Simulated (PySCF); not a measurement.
**A survey of ¹⁹F NMR shifts**

Theory: coordinates at the GFN2-xTB level, σ from GIAO-PBE0/pcSseg-1, in PySCF (one averaged value for each set of equivalent atoms, single conformer, no solvent model, non-relativistic).

Shieldings were converted by a linear fit to measured shifts: ¹⁹F: δ = 146.13 − 0.903σ +14.6 on sp3 carbon (rms 6.0 ppm, 223 shifts, 7.0 ppm with the 5 outliers that the fit left out vs CFCl3, solution or neat liquid). Occasional misses reach two or three times the rms, and more in compound classes unlike the fitted ones.

Task: Give the ¹⁹F shifts of `C[C@@H](CF)[Si@]1(C)C[C@H](F)C1`, `C[C@H](/C=C/[SiH3])CC(C)(F)F`, `C[Si](C)(CF)O[SiH2]N[SiH3]`, `O=S(=O)(Cl)CC(F)(F)F`, `C=C(C(F)F)[Si@@H](C)CCC`, `CC(C)(C)/C(F)=C(/[SiH3])CF`.

Result: 
| compound | environment | δ (ppm) |
| --- | --- | --- |
| [CH3:1][C@@H:2]([CH2:3][F:4])[Si@:5]1([CH3:6])[CH2:7][C@H:8]([F:9])[CH2:10]1 | F9: fluorine on an sp3 carbon | -141.9 |
| [CH3:1][C@@H:2]([CH2:3][F:4])[Si@:5]1([CH3:6])[CH2:7][C@H:8]([F:9])[CH2:10]1 | F4: fluorine on an sp3 carbon | -220.2 |
| [CH3:1][C@H:2](/[CH:3]=[CH:4]/[SiH3:5])[CH2:6][C:7]([CH3:8])([F:9])[F:10] | F9: fluorine of a CF2 group | -96.6 |
| [CH3:1][C@H:2](/[CH:3]=[CH:4]/[SiH3:5])[CH2:6][C:7]([CH3:8])([F:9])[F:10] | F10: fluorine of a CF2 group | -106.3 |
| C[Si](C)(CF)O[SiH2]N[SiH3] | fluorine on an sp3 carbon | -276.0 |
| O=S(=O)(Cl)CC(F)(F)F | fluorine of a CF3 group (×3) | -58.5 |
| [CH2:1]=[C:2]([CH:3]([F:4])[F:5])[Si@@H:6]([CH3:7])[CH2:8][CH2:9][CH3:10] | F5: fluorine of a CF2 group | -115.0 |
| [CH2:1]=[C:2]([CH:3]([F:4])[F:5])[Si@@H:6]([CH3:7])[CH2:8][CH2:9][CH3:10] | F4: fluorine of a CF2 group | -125.6 |
| [CH3:1][C:2]([CH3:3])([CH3:4])/[C:5]([F:6])=[C:7](/[SiH3:8])[CH2:9][F:10] | F6: vinylic fluorine | -70.1 |
| [CH3:1][C:2]([CH3:3])([CH3:4])/[C:5]([F:6])=[C:7](/[SiH3:8])[CH2:9][F:10] | F10: fluorine on an sp3 carbon | -208.2 |

Time and hardware: 6 timed runs behind this (PBE0/pcSseg-1 NMR shielding; inputs of 11 to 24 atoms) needed 54 s to 1.9 min of wall time each (median 72 s), on one thread of Arm Neoverse V1 or Intel Xeon at 2.7 GHz (where recorded). Some hosts were shared with other jobs, which can slow a run.
